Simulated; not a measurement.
Consider the redistribution: `N=C(O)[SiH2][SeH]` + `O[SiH2][GeH3]` → `O[SiH2][SiH2][SeH]` + `N=[C](O)[GeH3]`.

Gas-phase electronic energies from the program, PBE0-D4/def2-TZVP geometries. CBS: MP2 limit from def2 TZ/QZ plus the TZ coupled-cluster correction, frozen cores. DFT in def2-TZVPP. For Ge, Se outer-core shells are correlated without core-valence functions, which leaves a few kJ/mol of doubt a bond. Scalar relativity is left out up to krypton. One conformer a species, not always the lowest.

Q: Is it downhill or uphill in electronic energy at CCSD(T)/CBS, and by how much? (An estimate is asked.)

A: Computed: Uphill: ΔE = +0.05 eV.

Q: What do these levels give: PBE0-D4, B2PLYP, r2SCAN, HF/def2-TZVPP, CCSD(T)/def2-TZVPP, MP2/def2-QZVPP? (An estimate is asked.)

A: The calculation gave: PBE0-D4 0.01, B2PLYP 0.07, r2SCAN 0.03, HF/def2-TZVPP 0.12, CCSD(T)/def2-TZVPP 0.04, MP2/def2-QZVPP 0.06 eV.

Largest T1 diagnostic among the species: 0.014.

In def2-TZVPP, CCSD(T) changes the Hartree–Fock value by −0.08 eV (the triples alone add −0.02 eV) and MP2 changes it by −0.07 eV.

Wall-clock times of runs on species here (9 to 10 atoms): PBE0-D4/def2-TZVPP single point (4 runs), 2.3 to 7 s each on 2 to 4 threads; PBE0-D4/def2-TZVP vibrational analysis, 3.3 min on 2 threads. They ran on Arm Neoverse V1 or Intel Xeon Platinum 8488C (where recorded). Some hosts were shared with other jobs. The program was a development build.
